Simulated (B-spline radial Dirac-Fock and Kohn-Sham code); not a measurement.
Z = 101 (mendelevium), transition energy 500 keV. The computed values come from a radial B-spline solver: a Dirac-Hartree-Slater potential of the neutral atom with a Latter tail (no hole, which puts coefficients of high multipoles low close above an edge), finite nucleus with surface currents. Subshells that would emit electrons below 1 keV are left out.

Task: A pure transition shows α(K) = 0.0142, L1/L2 = 3.73 and L1/L3 = 8.88. What is its multipolarity?
A. E4
B. E1
C. E3
D. M3
E. M2
F. M1
G. M4
H. E2

Result: B. For comparison, α(K), L1/L2, L1/L3 are E2 0.0399, 0.577, 2.78; E3 0.0980, 0.343, 2.46; E4 0.215, 0.268, 2.23; M1 0.430, 6.22, 318; M2 0.927, 5.21, 24.9; M3 1.64, 3.91, 5.29; M4 2.89, 3.11, 2.20.
